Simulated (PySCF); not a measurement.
C2H7GeN.
Z-matrix (Å and degrees, PBE0-D3(BJ)/def2-SVP geometry), rows numbered from 1:
```
C 
Ge  1  1.9525
C   2  1.9720  1  110.52
N   3  1.2697  2  126.38  1   118.27
H   1  1.0994  2  110.06  3   -58.58
H   1  1.0995  2  110.50  3  -178.57
H   1  1.0996  2  110.52  3    61.35
H   2  1.5433  1  110.19  3  -121.70
H   2  1.5455  1  110.91  3   117.23
H   3  1.1077  2  117.33  1   -60.79
H   4  1.0281  3  110.75  2     0.79
```

All values: PBE0/pcSseg-1 (PySCF, non-relativistic), on one gas-phase PBE0-D3(BJ)/def2-SVP geometry that isn't relaxed in the solvent. The solvent is an IEF-PCM continuum (cavity from Bondi-type radii × 1.2). The model holds no explicit solvent molecules, cavitation or dispersion. Spin–orbit coupling is left out although an atom past zinc is present.

```csv
run,E − E(gas) (kJ/mol),HOMO (eV),HOMO–LUMO gap (eV),dipole (D)
gas,0.00,-7.05,6.35,2.30
P,-8.89,-7.07,6.40,2.58
Q,-14.24,-7.09,6.42,2.74
```

Task: The runs were made in benzene and chloroform. Which run belongs to which solvent?

Result: P = benzene, Q = chloroform. The dielectric constants are 2.271 (benzene), 4.711 (chloroform), and the energy falls further as ε rises. In this model the ground state sees the solvent through ε alone.

Task: How constant is the ratio of the lowering to (ε − 1)/(2ε + 1)?

Result: 
| solvent | (ε − 1)/(2ε + 1) | E − E(gas) (kJ/mol) | ratio (kJ/mol) | polarisation term (kJ/mol) |
| --- | --- | --- | --- | --- |
| benzene | 0.229 | -8.89 | -38.8 | -9.50 |
| chloroform | 0.356 | -14.24 | -40.0 | -15.80 |

The ratio changes by +3.1 % in size from benzene to chloroform. The polarisation term is half the interaction of the solute with the induced surface charges.

Time and hardware: 3 timed runs behind this (PBE0/pcSseg-1 NMR shielding; inputs of 11 atoms) took 25 to 33 s of wall time each, on one thread of Intel Xeon at 2.5 GHz. The hosts were shared, so the times are rough.
